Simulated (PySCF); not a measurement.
CF₃ (SMILES F[C-](F)F), charge -1, singlet, at a GFN2-xTB geometry (in this run its highest filled SCF level lies above zero, so its values depend strongly on the basis, on diffuse functions most of all). Base run: PBE/def2-SVP in PySCF.

PySCF was given this input:
```python
from pyscf import gto, scf, dft

mol = gto.M(
    atom='''
C     0.01018319   -0.00657116    0.53245374
F    -0.01807559    1.27792011   -0.10226750
F     1.11097537   -0.62281319   -0.14731810
F    -1.09968858   -0.65072614   -0.10538356
''',
    basis='def2-svp',
    charge=-1,
    verbose=5,
)

mf = dft.RKS(mol)
mf.xc = 'pbe'
mf.kernel()
```

Variants of this job, named by their change:

| change | E (Eh) | HOMO (eV) | HOMO-LUMO gap (eV) | core-seconds (rough) |
|---|---|---|---|---|
| base | -337.00583 | 2.86 | 7.06 | 2 |
| functional = b97m_v | -337.20894 | 2.19 | 8.10 | 50 |
| functional = wb97x | -337.25814 | -1.49 | 15.02 | 3 |
| functional = pbe0 | -337.00469 | 1.08 | 9.99 | 2 |
| functional = pw6b95 | -337.68735 | 0.93 | 10.23 | 3 |
| functional = tpssh | -337.32214 | 1.89 | 8.66 | 3 |
| functional = m06 | -337.21937 | 0.96 | 10.02 | 2 |
| functional = o3lyp | -337.22174 | 2.03 | 8.54 | 2 |
| functional = lc_wpbe | -337.14885 | -1.80 | 15.52 | 3 |
| functional = pbe0; dispersion = d3bjm | -337.00599 | 1.08 | 9.99 | 2 |
| functional = tpss | -337.35700 | 2.58 | 7.53 | 3 |
| functional = mn12l | -337.11754 | 1.90 | 8.74 | 2 |
| functional = wb97m_v | -337.24724 | -1.30 | 14.79 | 60 |

Absolute energies of different levels of theory aren't comparable as measures of quality.
